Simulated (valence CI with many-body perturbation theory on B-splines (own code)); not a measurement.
## E1 transitions of Db72+

Method: configuration interaction combined with many-body perturbation theory (CI+MBPT): five valence electrons over a frozen Dirac-Fock core [Ar] 3d10, a basis of 9 s, 9 p, 8 d, 6 f, 3 g, 1 h functions for each j, with the one-electron correlation potential Σ1 (screened to all orders), the two-electron term Σ2, the three-electron term Σ3, Breit, model QED; selected single and double excitations, second order for the rest (own B-spline code, finite nucleus).

No measured spectrum was set against this ion. As an estimate, large intervals hold to a few tenths of a per cent, small ones and those within an open d or f shell to about a per cent. Among the levels kept, up to 560 cm⁻¹ of a level comes from second order outside the variational space, and about a tenth of that is noise between levels of different J, which matters for small intervals.

Lines 151 to 200 of 224 in falling wavelength, among levels below 100.164 Ry, chosen from the strongest by gf and those to the six lowest levels. Wavelengths and rates use the calculated energies. Electric multipoles are in the length gauge, E1 and E2 with the static RPA response of the core. Weak lines are less certain than strong ones. Lines between different terms over intervals too small for the method are left out, as are lines whose strength nearly cancels. Where a level lies close to another of its J and parity, the split of strength between their lines is uncertain. The highest levels of a list are the least certain.

Levels are named by their leading jj configuration (3d3/2^4 stands for four electrons in 3d with j = 3/2), which in mixed levels can hold well under half, so a name can repeat and another be missing. Letters in brackets count levels of one name in rising energy.

```tsv
λ vac (nm)	Upper	Lower	A (s⁻¹)	S (a.u.)
2.871	(4s^2 4p1/2 4p3/2 4f5/2) J=5/2 [b]	(4s^2 4p1/2 4p3/2 4d3/2) J=3/2 [a]	1.63e+11	1.14e-02
2.860	(4s^2 4p1/2 4p3/2 4f5/2) J=5/2 [b]	(4s^2 4p1/2 4p3/2 4d3/2) J=5/2 [a]	1.85e+11	1.28e-02
2.850	(4s 4p1/2^2 4p3/2 4d5/2) J=3/2 [b]	(4s 4p1/2^2 4p3/2^2) J=5/2	6.49e+10	2.97e-03
2.838	(4s^2 4p1/2 4p3/2 4f5/2) J=9/2	(4s^2 4p1/2 4p3/2 4d3/2) J=7/2	2.58e+12	2.91e-01
2.824	(4s 4p1/2^2 4p3/2 4d5/2) J=5/2 [b]	(4s 4p1/2^2 4p3/2^2) J=5/2	9.93e+10	6.62e-03
2.800	(4s^2 4p1/2 4d3/2 4d5/2) J=3/2 [b]	(4s^2 4p1/2 4p3/2 4d3/2) J=3/2 [a]	8.24e+10	3.57e-03
2.768	(4s^2 4p1/2 4p3/2 4f5/2) J=5/2 [c]	(4s^2 4p1/2 4p3/2 4d3/2) J=5/2 [a]	1.07e+11	6.72e-03
2.764	(4s^2 4p1/2 4p3/2 4f5/2) J=3/2 [b]	(4s^2 4p1/2 4p3/2 4d3/2) J=3/2 [a]	1.20e+11	4.99e-03
2.586	(4s^2 4p1/2 4p3/2 4f5/2) J=5/2 [a]	(4s 4p1/2^2 4p3/2^2) J=3/2	5.20e+10	2.66e-03
2.490	(4s^2 4p1/2 4p3/2 4f5/2) J=5/2 [c]	(4s 4p1/2^2 4p3/2^2) J=3/2	5.02e+10	2.30e-03
1.794	(4s 4p1/2^2 4p3/2 4d3/2) J=5/2 [a]	(4s^2 4p1/2^2 4d5/2) J=5/2	1.01e+09	1.74e-05
1.792	(4s 4p1/2^2 4p3/2 4d3/2) J=3/2 [a]	(4s^2 4p1/2^2 4d5/2) J=5/2	1.16e+08	1.32e-06
1.771	(4s 4p1/2^2 4p3/2 4d3/2) J=7/2	(4s^2 4p1/2^2 4d5/2) J=5/2	8.53e+10	1.87e-03
1.734	(4s 4p1/2^2 4p3/2 4d3/2) J=3/2 [b]	(4s^2 4p1/2^2 4d5/2) J=5/2	1.09e+10	1.12e-04
1.716	(4s 4p1/2^2 4p3/2 4d3/2) J=5/2 [b]	(4s^2 4p1/2^2 4d5/2) J=5/2	8.30e+09	1.24e-04
1.595	(4s^2 4p1/2 4d3/2^2) J=5/2	(4s^2 4p1/2^2 4d5/2) J=5/2	1.52e+08	1.83e-06
1.520	(4s^2 4p1/2 4d3/2^2) J=3/2	(4s^2 4p1/2^2 4d5/2) J=5/2	3.16e+10	2.19e-04
1.499	(4s 4p1/2^2 4p3/2 4d3/2) J=5/2 [a]	(4s^2 4p1/2^2 4d3/2) J=3/2	5.51e+10	5.50e-04
1.498	(4s 4p1/2^2 4p3/2 4d5/2) J=5/2 [a]	(4s^2 4p1/2^2 4d5/2) J=5/2	1.73e+12	1.72e-02
1.498	(4s 4p1/2^2 4p3/2 4d3/2) J=3/2 [a]	(4s^2 4p1/2^2 4d3/2) J=3/2	4.30e+11	2.85e-03
1.496	(4s 4p1/2^2 4p3/2 4d3/2) J=1/2 [a]	(4s^2 4p1/2^2 4d3/2) J=3/2	1.49e+10	4.93e-05
1.493	(4s 4p1/2^2 4p3/2^2) J=5/2	(4s^2 4p1/2^2 4p3/2) J=3/2	2.54e+12	2.51e-02
1.484	(4s 4p1/2^2 4p3/2 4d5/2) J=7/2 [a]	(4s^2 4p1/2^2 4d5/2) J=5/2	5.65e+11	7.29e-03
1.479	(4s 4p1/2^2 4p3/2 4d5/2) J=3/2 [a]	(4s^2 4p1/2^2 4d5/2) J=5/2	1.13e+12	7.22e-03
1.466	(4s 4p1/2^2 4p3/2 4d5/2) J=7/2 [b]	(4s^2 4p1/2^2 4d5/2) J=5/2	8.07e+12	1.00e-01
1.457	(4s 4p1/2^2 4p3/2 4d3/2) J=3/2 [b]	(4s^2 4p1/2^2 4d3/2) J=3/2	6.36e+12	3.88e-02
1.449	(4s 4p1/2^2 4p3/2^2) J=1/2	(4s^2 4p1/2^2 4p3/2) J=3/2	6.40e+12	1.92e-02
1.446	(4s 4p1/2^2 4p3/2^2) J=3/2	(4s^2 4p1/2^2 4p3/2) J=3/2	1.18e+13	7.05e-02
1.444	(4s 4p1/2^2 4p3/2 4d5/2) J=3/2 [b]	(4s^2 4p1/2^2 4d5/2) J=5/2	7.51e+12	4.46e-02
1.444	(4s 4p1/2^2 4p3/2 4d3/2) J=5/2 [b]	(4s^2 4p1/2^2 4d3/2) J=3/2	1.29e+13	1.15e-01
1.442	(4s 4p1/2^2 4p3/2 4d3/2) J=1/2 [b]	(4s^2 4p1/2^2 4d3/2) J=3/2	1.05e+13	3.09e-02
1.437	(4s 4p1/2^2 4p3/2 4d5/2) J=5/2 [b]	(4s^2 4p1/2^2 4d5/2) J=5/2	6.54e+12	5.75e-02
1.391	(4s^2 4p3/2^3) J=3/2	(4s^2 4p1/2^2 4d5/2) J=5/2	7.64e+09	4.06e-05
1.372	(4s^2 4p1/2 4d3/2 4d5/2) J=7/2	(4s^2 4p1/2^2 4d5/2) J=5/2	1.68e+09	1.71e-05
1.368	(4s^2 4p1/2 4d3/2 4d5/2) J=5/2	(4s^2 4p1/2^2 4d5/2) J=5/2	5.77e+11	4.37e-03
1.367	(4s^2 4p1/2 4p3/2 4d3/2) J=5/2 [a]	(4s^2 4p1/2^2 4p3/2) J=3/2	9.15e+09	6.92e-05
1.364	(4s^2 4p1/2 4p3/2 4d3/2) J=3/2 [a]	(4s^2 4p1/2^2 4p3/2) J=3/2	1.10e+12	5.53e-03
1.364	(4s^2 4p1/2 4p3/2 4d3/2) J=1/2 [a]	(4s^2 4p1/2^2 4p3/2) J=3/2	2.33e+09	5.85e-06
1.360	(4s^2 4p1/2 4d3/2 4d5/2) J=3/2 [a]	(4s^2 4p1/2^2 4d5/2) J=5/2	2.32e+11	1.15e-03
1.357	(4s^2 4p1/2 4d3/2^2) J=5/2	(4s^2 4p1/2^2 4d3/2) J=3/2	9.22e+12	6.82e-02
1.333	(4s^2 4p1/2 4p3/2 4f5/2) J=5/2 [a]	(4s^2 4p1/2^2 4d5/2) J=5/2	7.55e+11	5.30e-03
1.333	(4s^2 4p1/2 4p3/2 4f5/2) J=7/2 [a]	(4s^2 4p1/2^2 4d5/2) J=5/2	2.26e+12	2.11e-02
1.331	(4s^2 4p1/2 4p3/2 4f5/2) J=7/2 [b]	(4s^2 4p1/2^2 4d5/2) J=5/2	1.39e+13	1.29e-01
1.329	(4s^2 4p1/2 4p3/2 4f5/2) J=3/2 [a]	(4s^2 4p1/2^2 4d5/2) J=5/2	2.72e+11	1.26e-03
1.327	(4s^2 4p1/2 4p3/2 4f5/2) J=5/2 [b]	(4s^2 4p1/2^2 4d5/2) J=5/2	1.34e+13	9.25e-02
1.318	(4s^2 4p1/2 4p3/2 4d3/2) J=5/2 [b]	(4s^2 4p1/2^2 4p3/2) J=3/2	2.31e+13	1.57e-01
1.313	(4s^2 4p1/2 4d3/2^2) J=1/2	(4s^2 4p1/2^2 4d3/2) J=3/2	2.23e+13	4.98e-02
1.312	(4s^2 4p1/2 4d3/2 4d5/2) J=3/2 [b]	(4s^2 4p1/2^2 4d5/2) J=5/2	1.78e+13	7.92e-02
1.312	(4s^2 4p1/2 4p3/2 4d3/2) J=3/2 [b]	(4s^2 4p1/2^2 4p3/2) J=3/2	3.43e+13	1.53e-01
1.311	(4s^2 4p1/2 4p3/2 4d3/2) J=1/2 [b]	(4s^2 4p1/2^2 4p3/2) J=3/2	2.68e+13	5.96e-02
```

Cost: the run behind this took 3.8 min of wall time on one thread of Intel Xeon Platinum 8488C (Sapphire Rapids). The host was shared with other jobs.
